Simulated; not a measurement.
Isolated molecules relaxed with PBE0-D4/def2-TZVP; ΔE leaves out vibrations. CCSD(T)/CBS adds triple-zeta CCSD(T) − MP2 to the extrapolated MP2 energy (def2 sets, frozen cores). This one scheme is used for every species. Functionals use def2-TZVPP. For Ge outer-core shells are correlated without core-valence functions, which leaves a few kJ/mol of doubt a bond. Scalar relativity is left out up to krypton. One conformer a species, not always the lowest.

Consider the germylene formation by 1,1-elimination: `[CH3][GeH]([F])[CH2]F` → difluoromethane + `[CH3][GeH]`.

```json
{"level": "PBE-D4", "ΔE (kcal/mol)": "58.0", "difference from CCSD(T)/CBS": "-3.0"}
{"level": "r2SCAN-D4", "ΔE (kcal/mol)": "62.8", "difference from CCSD(T)/CBS": "1.8"}
{"level": "B2PLYP", "ΔE (kcal/mol)": "58.8", "difference from CCSD(T)/CBS": "-2.2"}
{"level": "PBE", "ΔE (kcal/mol)": "56.3", "difference from CCSD(T)/CBS": "-4.7"}
{"level": "r2SCAN", "ΔE (kcal/mol)": "62.3", "difference from CCSD(T)/CBS": "1.3"}
{"level": "PBE0", "ΔE (kcal/mol)": "58.8", "difference from CCSD(T)/CBS": "-2.2"}
{"level": "HF/def2-TZVPP", "ΔE (kcal/mol)": "54.1", "difference from CCSD(T)/CBS": "-6.9"}
{"level": "MP2/def2-TZVPP", "ΔE (kcal/mol)": "66.2", "difference from CCSD(T)/CBS": "5.2"}
{"level": "SCS-MP2/def2-TZVPP", "ΔE (kcal/mol)": "62.9", "difference from CCSD(T)/CBS": "1.9"}
{"level": "CCSD/def2-TZVPP", "ΔE (kcal/mol)": "60.8", "difference from CCSD(T)/CBS": "-0.2"}
{"level": "CCSD(T)/def2-TZVPP", "ΔE (kcal/mol)": "61.7", "difference from CCSD(T)/CBS": "0.7"}
{"level": "HF/def2-QZVPP", "ΔE (kcal/mol)": "54.2", "difference from CCSD(T)/CBS": "-6.8"}
{"level": "SCS-MP2/def2-QZVPP", "ΔE (kcal/mol)": "62.9", "difference from CCSD(T)/CBS": "1.9"}
{"level": "HF/CBS(def2)", "ΔE (kcal/mol)": "54.2", "difference from CCSD(T)/CBS": "-6.8"}
{"level": "MP2/CBS(def2)", "ΔE (kcal/mol)": "65.5", "difference from CCSD(T)/CBS": "4.5"}
{"level": "CCSD/CBS(def2)", "ΔE (kcal/mol)": "60.1", "difference from CCSD(T)/CBS": "-0.9"}
{"level": "CCSD(T)/CBS", "ΔE (kcal/mol)": "61.0", "difference from CCSD(T)/CBS": "0"}
```

Largest T1 diagnostic among the species: 0.011.

In def2-TZVPP, CCSD(T) changes the Hartree–Fock value by +7.6 kcal/mol (the triples alone add +0.9 kcal/mol) and MP2 changes it by +12.1 kcal/mol. The D4 term adds +2.8 kcal/mol with B3LYP and +1.6 kcal/mol with PBE0; it sums over pairs of atoms, weighted by their polarisabilities, and B3LYP, whose exchange is more repulsive, gets the larger term. From PBE to PBE0 (25 % exact exchange), in def2-TZVPP and without D4, ΔE moves by +2.5 kcal/mol.

B3LYP here is the variant with VWN-RPA as its local correlation; programs differ in this.

CCSD(T)/CBS has its own doubt, a few kJ/mol and more with outer-core shells, so smaller differences from it don't rank the levels.

Wall-clock times of runs on species here (5 to 11 atoms): PBE0-D4/def2-TZVPP single point (3 runs), 0.45 to 4.2 s each on 2 to 4 threads; PBE-D4/def2-TZVPP single point (3 runs), 0.5 to 3.6 s each on 2 to 4 threads; CCSD(T)/def2-QZVPP single point (2 runs), 9 to 17 s each on 2 threads, plus one NVIDIA H100 GPU for one of the runs; PBE0-D4/def2-TZVP relaxation (3 runs), 2.4 to 51 s each on 2 to 4 threads; CCSD(T)/def2-TZVPP single point (3 runs), 2.5 s to 6.8 min each on 2 to 4 threads; MP2/def2-QZVPP single point, 40 s on 4 threads. They ran on AMD EPYC 7R13 or Arm Neoverse V1 (where recorded). Some hosts and some GPUs were shared with other jobs. The program was a development build.
